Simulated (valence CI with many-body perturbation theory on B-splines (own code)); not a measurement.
# Fm86+: one-electron terms

Level of theory: configuration interaction combined with many-body perturbation theory (CI+MBPT): four valence electrons over a frozen Dirac-Fock core [Ne], radial functions for each j: 11 s, 11 p, 9 d, 7 f, 5 g, 2 h, 1 i, with the one-electron correlation potential Σ1 (screened to all orders), the two-electron term Σ2, the three-electron term Σ3, Breit, model QED; selected single and double excitations, second order for the rest (own B-spline code, finite nucleus).

The last digits are not significant, and no measured levels were compared; by estimate large intervals hold to a few tenths of a per cent, small ones and those within an open d or f shell to about a per cent.

These are the spectroscopic orbitals of the CI (the correlating ones are not listed), shaped by the core and the other valence electrons. h is the expectation value of the core's Dirac-Fock operator, without the valence repulsion; Σ1 is computed up to l = 3 at one energy for each symmetry, that of its lowest orbital but kept below the first core excitation, so for empty shells it is not the orbital's own correlation shift; Breit and QED include the response of the core.

```csv
Orbital,h (hartree),Σ1 (cm⁻¹),Breit (cm⁻¹),QED (cm⁻¹),⟨r⟩ (bohr)
3s1/2,-554.11,-9094,152787,135635,0.1216
4s1/2,-297.54,-3050,57827,53743,0.2286
5s1/2,-184.81,-1398,27149,26135,0.3708
6s1/2,-125.71,-761,15056,14631,0.5472
3p1/2,-544.38,-12366,257795,26723,0.1127
4p1/2,-293.56,-4124,97846,10483,0.2212
5p1/2,-182.84,-1904,45686,5130,0.3643
6p1/2,-124.6,-1041,25406,2881,0.5417
3p3/2,-482.96,-8372,110710,28876,0.1293
4p3/2,-268.48,-3050,44040,11819,0.2434
5p3/2,-170.3,-1464,25733,5931,0.3923
6p3/2,-117.46,-818,14609,3388,0.5754
3d3/2,-472.75,-11303,103522,-1304,0.1093
4d3/2,-264.59,-3331,38854,-30.3,0.2249
5d3/2,-168.39,-1507,18708,85.1,0.3750
3d5/2,-460.17,-8545,48767,4535,0.1140
4d5/2,-259.17,-2486,17670,2306,0.2308
5d5/2,-165.6,-1128,8876,1256,0.3822
4f5/2,-257.25,-2563,3862,-745,0.1995
5f5/2,-164.64,-1260,2667,-375,0.3517
4f7/2,-254.88,-2277,1378,517,0.2024
5f7/2,-163.42,-1107,936,272,0.3551
5g7/2,-163.26,,90.0,-209,0.3110
5g9/2,-162.55,,25.6,161,0.3132
```

Among the shells of the start configuration 3s2 3p2, Σ1 is largest in size for 3p1/2, where it is 0.010 % of h.

Lowest root of each symmetry, sizes in configuration state functions:

```csv
J,Parity,Roots,Reference,Variational,Second order,Change by selected CI (cm⁻¹),Change by second order (cm⁻¹)
0,even,8,34,15713,22225,-21347,0
1,even,11,65,39587,63310,-17754,-4
2,even,16,89,39995,89514,-18595,-34
3,even,10,64,39998,85508,-23272,-34
4,even,6,44,39986,145110,-20035,-39
5,even,2,17,22816,75552,-18460,-14
0,odd,5,30,13912,14614,-16020,-2
1,odd,10,79,38344,59574,-20689,-2
2,odd,11,96,39995,73121,-17665,-17
3,odd,7,83,39992,104058,-22219,-24
4,odd,2,54,32900,86328,-17021,-9
5,odd,1,26,19676,78829,-24693,-19
```

Run time: the calculation behind this took 3 min of wall time on one thread of Arm Neoverse V2. The host was shared, so the time is rough.
